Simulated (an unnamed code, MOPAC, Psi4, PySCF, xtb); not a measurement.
Two geometries of C₄H₉O₂S (cation, charge +1), SMILES O=S1(=[OH+])CCCC1, relaxed at B3LYP-D3(BJ)/def2-SVP with one dihedral held; other torsions can differ between them too.

Structure A

```
16

O      2.1722     0.7769    -1.3193
S      1.2001     0.5559    -0.2650
O      1.6799     1.0574     1.1881
C     -0.4546     1.3094    -0.4434
C     -1.4115     0.1082    -0.4397
C     -0.8020    -0.9857     0.4610
C      0.6599    -1.1499     0.0396
H      2.5786     1.4474     1.1470
H     -0.4192     1.8973    -1.3715
H     -0.5653     1.9744     0.4254
H     -1.5381    -0.2704    -1.4656
H     -2.4011     0.4225    -0.0804
H     -0.8579    -0.6973     1.5226
H     -1.3324    -1.9422     0.3513
H      1.3437    -1.5917     0.7771
H      0.7839    -1.6419    -0.9390
```

Structure B

```
16

O     -2.1604     0.6363    -1.3410
S     -1.1854     0.4088    -0.2989
O     -1.6760     0.9331     1.1396
C      0.4339     1.2240    -0.5039
C      1.4521     0.0737    -0.4101
C      0.8559    -1.0498     0.4631
C     -0.5736    -1.2837    -0.0301
H     -1.7352     0.2498     1.8341
H      0.3880     1.7363    -1.4750
H      0.5000     1.9622     0.3079
H      1.6603    -0.3125    -1.4193
H      2.4009     0.4434     0.0020
H      0.8529    -0.7640     1.5277
H      1.4380    -1.9787     0.3807
H     -1.2618    -1.8202     0.6396
H     -0.6231    -1.7367    -1.0337
```

Which is lower in energy at the level the unnamed code with CCSD(T) on RHF/cc-pVDZ, frozen core // B3LYP-D3(BJ)/def2-SVP, and by how much?

A is lower, by 21.27 kJ/mol (dihedral O1–S2–O3–H8: 0° in A, 120° in B).

E(B) − E(A) in kJ/mol at the other levels, on the same two geometries: B3LYP/def2-TZVP // B3LYP-D3(BJ)/def2-SVP (Psi4) 18.84; B3LYP-D3(BJ)/def2-TZVP // B3LYP-D3(BJ)/def2-SVP (Psi4) 18.04; PBE/def2-TZVP // B3LYP-D3(BJ)/def2-SVP (Psi4) 17.15; PBE-D3(BJ)/def2-TZVP // B3LYP-D3(BJ)/def2-SVP (Psi4) 16.65; r2SCAN/def2-TZVP // B3LYP-D3(BJ)/def2-SVP (Psi4) 17.74; RHF/cc-pVDZ // B3LYP-D3(BJ)/def2-SVP (unnamed code) 26.02; MP2 on RHF/cc-pVDZ, frozen core // B3LYP-D3(BJ)/def2-SVP (unnamed code) 21.69; CCSD on RHF/cc-pVDZ, frozen core // B3LYP-D3(BJ)/def2-SVP (unnamed code) 21.90; AM1, restricted, heats of formation // B3LYP-D3(BJ)/def2-SVP (MOPAC) 19.46; PM7, restricted, heats of formation // B3LYP-D3(BJ)/def2-SVP (MOPAC) 17.73; GFN1-xTB // B3LYP-D3(BJ)/def2-SVP (xtb) 25.45; restricted B3LYP/6-31G*, spherical d, density fitting // B3LYP-D3(BJ)/def2-SVP (PySCF) 22.80; restricted Hartree-Fock/LANL2DZ, with its core potentials past Ne // B3LYP-D3(BJ)/def2-SVP (PySCF) 43.57; restricted Hartree-Fock/STO-3G // B3LYP-D3(BJ)/def2-SVP (PySCF) 46.15; restricted MP2 (frozen core)/3-21G // B3LYP-D3(BJ)/def2-SVP (PySCF) 32.92.
